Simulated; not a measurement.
Input (FCI/STO-3G):

Input:
```yaml
crystal:
  periodic: [false, false, false]
  atoms:
    - {symbol: Ge, position_ang: [-0.00564895, 0.00110658, 0.44929983]}
    - {symbol: F, position_ang: [0.70485134, 1.19282022, -0.79296222]}
    - {symbol: F, position_ang: [-0.68476618, -1.19675475, -0.80454829]}
basis:
  gaussian:
    orbitals: STO-3G
total_charge: -1
magnetization: {spin_polarized: true, initial_magnetization: 1}
correlation: {method: fci, electrons: outside_noble_gas}
```

End of the output:

```
integrals: 0.01 GiB planned
400 factors; integrals over basis functions are off by at most 5.4e-8 eV
mean field: 0.09 GiB planned
mean field evaluation 1: about -61160.3114 eV, gradient 6.4e0 eV
mean field evaluation 2: about -61160.3800 eV, gradient 6.5e0 eV
mean field evaluation 4: about -61160.9985 eV, gradient 1.1e0 eV
mean field evaluation 8: about -61161.0312 eV, gradient 1.5e-2 eV
mean field -61161.03120324 eV, -2247.6264402830 hartree, gradient 2.6e-6 eV, S^2 0.756025; 0 other end points of the search recorded, 0 dependent functions left out
mean field evaluation 16: about -61161.0011 eV, gradient 1.0e-1 eV
16 core orbitals not correlated, not the lowest: weight in the atoms' cores, before any rotation towards them, 0.942 or more for the frozen orbitals, at most 0.032 for the correlated occupied ones
reference -61161.00110568 eV, -2247.6253342181 hartree; 10, 9 occupied and 2, 3 virtual orbitals, 400 factors
configuration interaction: 0.02 GiB planned
state -61162.84522825 eV, -2247.6931044726 hartree
Total energy: -61162.84522825 eV, -2247.6931044726 hartree
```
